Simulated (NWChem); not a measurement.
```json
[
 {"": "A", "SMILES": "[OH][Ti]([F])([F])[F]", "formula": "TiHOF3", "geometry optimised at": "PBE0/def2-SVP"},
 {"": "B", "SMILES": "[OH][Ge]([F])([F])[F]", "formula": "GeHOF3", "geometry optimised at": "PBE0/def2-SVP"},
 {"": "C", "SMILES": "[OH][Zr]([F])([F])[F]", "formula": "ZrHOF3", "geometry optimised at": "PBE0/def2-SVP"},
 {"": "D", "SMILES": "[Cl][Cs]", "formula": "CsCl", "geometry optimised at": "PBE0/def2-SVP"}
]
```

### Question
Rank by vertical ionisation energy (ΔSCF), lowest first, as NWChem gives it at CAM-B3LYP/def2-SVP; def2 core potentials past Kr. Flexible species stand in one conformer each, which need not be the lowest.

### Answer
D (8.30 eV), C (12.85 eV), A (13.06 eV), B (13.56 eV)
